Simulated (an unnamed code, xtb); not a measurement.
**Ligand exchange: HBr + C5H7N → CH4 + C4H4BrN**

Species: HBr, singlet; C5H7N (2-methyl-1H-pyrrole) `Cc1ccc[nH]1`, singlet; CH4 (methane) `C`, singlet; C4H4BrN `Brc1ccc[nH]1`, singlet. The partners trade Br for CH3: H–Br and C–CH3 bonds give way to H–CH3 and C–Br.

Shapes, held fixed at every level: PBE0-D4/def2-TZVP. Programs: unnamed code, xtb 6.7.1. The zero-point and thermal change to 298 K, harmonic and unscaled (PBE0-D4/def2-TZVP), is +3.6 kJ/mol.

(1) Estimate ΔH(298 K) of this reaction.

## Answers

(1) The highest level, CCSD(T)/def2-TZVPP, gives ΔH(298 K) = +25.8 kJ/mol; the levels span -9.1 to +34.3. They disagree on the sign: 8 of 9 are positive. The column of differences is taken from that level and isn't an error. No measured value is set beside it here. Relativity is left out for Br. Outer-core shells of Br are correlated in most correlated rows, in sets that cover them unevenly. Core time is wall time times threads, on shared x86 and Arm servers, and rough.

```tsv
level	kind	ΔH(298 K) (kJ/mol)	less CCSD(T)/def2-TZVPP	core time (sum over the molecules)
GFN0-xTB	semi-empirical	-9.1	-34.9	–
SPW92/def2-TZVPP	LDA	+30.3	+4.5	9.3 s
r2SCAN-D4/def2-TZVPP	meta-GGA	+24.0	-1.8	26 s
BHLYP-D4/def2-TZVPP	global hybrid	+28.3	+2.5	19 s
wB97X-V/def2-TZVPP	range-separated hybrid	+26.8	+1.0	38 s
B2PLYP/def2-TZVPP	double hybrid	+23.4	-2.4	36 s
MP2/def2-SVP	perturbation theory	+34.3	+8.5	–
CCSD/def2-TZVPP	coupled cluster or CI	+28.8	+3.0	–
CCSD(T)/def2-TZVPP	coupled cluster or CI	+25.8	0.0	18 min
```

Cost: 46 timed runs behind this, on 1 to 4 threads of various AMD EPYC, Arm Neoverse and Intel Xeon processors (where recorded). Of these: CCSD(T)/def2-TZVPP single point in the unnamed code (4 runs, 2 to 13 atoms), 0.55 s to 2.8 min each on 2 to 4 threads. Some hosts were shared, and the unnamed code was a development build.
